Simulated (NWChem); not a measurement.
|  | SMILES | formula | geometry optimised at |
|---|---|---|---|
| A | [OH][Mg][Br] | MgHOBr | PBE0/def2-SVP |
| B | [Cl][Ag] | AgCl | PBE0/def2-SVP |
| C | [Cl][Cs] | CsCl | PBE0/def2-SVP |
| D | [OH][Cd][Br] | CdHOBr | PBE0/def2-SVP |

Rank by lowest singlet excitation energy, lowest first, as NWChem gives it at CAM-B3LYP/def2-SVPD, TDA; def2 core potentials past Kr. Flexible species stand in one conformer each, which need not be the lowest.

B (3.32 eV), C (4.40 eV), D (4.97 eV), A (5.53 eV)
